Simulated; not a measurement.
Calculated with an electronic-structure code (gas phase, PBE0-D4/def2-TZVP geometries, no zero-point term in ΔE). CBS: MP2 limit from def2 TZ/QZ plus the TZ coupled-cluster correction, frozen cores. This one scheme is used for every species. Functionals use def2-TZVPP. B3LYP here is the variant with VWN-RPA as its local correlation; programs differ in this. Scalar relativity is left out up to krypton. Each species was taken in one conformer, which may not be the lowest.

Consider the formal exchange of groups at a B–Zn bond: `C[BH][ZnH]` + `BC` → `CBBC` + `[ZnH2]`.

CCSD(T)/CBS gives -0.16 eV.

Problem. Another level gave -0.21 eV. Which?
A. B3LYP/def2-TZVPP
B. r2SCANh/def2-TZVPP
C. B97M-V/def2-TZVPP
D. LDA (SPW92)/def2-TZVPP

Solution. A. B3LYP -0.21, r2SCANh -0.25, B97M-V -0.38, LDA (SPW92) -0.31 eV.

Problem. What do rigid-rotor, harmonic-oscillator terms from PBE0-D4/def2-TZVP frequencies (298.15 K, 1 bar) make of the CCSD(T)/CBS value? (Estimate.)

Solution. Computed: ΔZPE = -0.04 eV, ΔH = -0.19 eV, ΔS = -23 J/(mol·K), ΔG = -0.12 eV.

Largest T1 diagnostic among the species: 0.016.

At CCSD(T), def2-SVP lies +0.04 eV from the extrapolated value and def2-TZVPP −0.02 eV. Leaving LDA and LC-ωPBE aside and taking each functional with its dispersion term where it has one, the values, not all of them listed here, spread over 0.20 eV, from B97M-V to B2PLYP. LDA lies −0.07 eV from PBE without D4.

CCSD(T)/CBS has its own doubt, a few kJ/mol, so smaller differences from it don't rank the levels.

Wall-clock times of runs on species here (3 to 12 atoms): LC-wPBE/def2-TZVPP single point (4 runs), 1.5 to 3.1 s each; CCSD(T)/def2-SVP single point (2 runs), 0.81 to 4.2 s each; PBE0-D4/def2-TZVP relaxation (4 runs), 3.4 to 32 s each; CCSD(T)/def2-TZVPP single point (2 runs), 7 s to 7 min each. They ran on 2 threads of Arm Neoverse V1 (where recorded). Some hosts were shared, and the program was a development build.
